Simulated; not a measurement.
Reactions of AlH$_{3}$O$_{3}$, SMILES `[OH][Al]([OH])[OH]`.

Program: an electronic-structure code. Geometries: PBE0-D4/def2-TZVP. ΔE: electronic, gas phase. CBS: MP2 limit from def2 TZ/QZ plus the TZ coupled-cluster correction, frozen cores. This one scheme is used for every species, atoms too. DFT in def2-TZVPP. B3LYP here is the variant with VWN-RPA as its local correlation; programs differ in this. No spin–orbit coupling; open shells (•) take unrestricted orbitals. Spin–orbit coupling would lower the free atoms: a little for Al, O. def2 core potentials past Kr. For Se, Sn outer-core shells are correlated without core-valence functions, so the limit isn't a true one: a few kJ/mol of doubt a bond, and 10 to 20 or more in all where bonds break to atoms. Scalar relativity is left out up to krypton. Each species was taken in one conformer, which may not be the lowest.

```tsv
reaction	CCSD/CBS(def2) (kJ/mol)	B3LYP-D4 (kJ/mol)	PBE0-D4 (kJ/mol)	MP2/CBS(def2) (kJ/mol)	CCSD(T)/CBS(def2) (kJ/mol)
`[OH][Al]([OH])[OH]` + CH₃NH₂ → `C[NH][Al]([OH])[OH]` + H₂O	50	52	49	49	49
`[OH][Al]([OH])[OH]` → Al• + 3 H• + 3 O•	2768	2760	2727	2921	2814
`[OH][Al]([OH])[OH]` + `C#C[SiH2][AlH2]` → `C#[C][Al]([OH])[OH]` + `O[SiH2][AlH2]`	33	35	36	38	34
`[OH][Al]([OH])[OH]` + silanol → `[OH][Al]([OH])[O][SiH3]` + H₂O	-26	-24	-22	-25	-26
`[OH][Al]([OH])[OH]` + `C[B-]1(F)OC(C(F)(F)F)=CC(C(F)(F)F)=[O+]1` → `[OH][Al-]1([OH])[O]C(C(F)(F)F)=CC(C(F)(F)F)=[O+]1` + `CB(O)F`	-120	-126	-119	-111	-116
`[OH][Al]([OH])[OH]` + `B1C[SiH2]1` → `[OH][Al]([OH])[CH]1B[SiH2]1` + H₂O	66	73	53	60	61
`[OH][Al]([OH])[OH]` + HCl → `[OH][Al]([OH])[Cl]` + H₂O	-27	-24	-31	-30	-28
`[OH][Al]([OH])[OH]` + `O[SiH2][SiH](S)Cl` → `[OH][Al]([OH])[Cl]` + `O[SiH2][SiH](O)S`	-21	-19	-20	-17	-19
`[OH][Al]([OH])[OH]` + `C[O][Sn]([NH2])([F])[F]` → `[NH2][Al]([OH])[OH]` + `C[O][Sn]([OH])([F])[F]`	40	40	40	41	40
`[OH][Al]([OH])[OH]` + `FB[SeH]` → `[OH][Al]([OH])[SeH]` + `OBF`	-59	-59	-64	-57	-58
```

Largest T1 diagnostic: 0.018, for Al•.

Wall-clock times of runs on species here (2 to 20 atoms): PBE0-D4/def2-TZVPP single point (24 runs), 0.2 to 7 s each on 2 to 11 threads, plus one NVIDIA H100 GPU for 2 of the runs; PBE0-D4/def2-TZVP vibrational analysis (18 runs), 0.8 s to 4.1 min each on 2 to 4 threads, plus one NVIDIA H100 GPU for 2 of the runs. They ran on various AMD EPYC, Arm Neoverse and Intel Xeon processors (where recorded). Some hosts and some GPUs were shared, and the program was a development build.
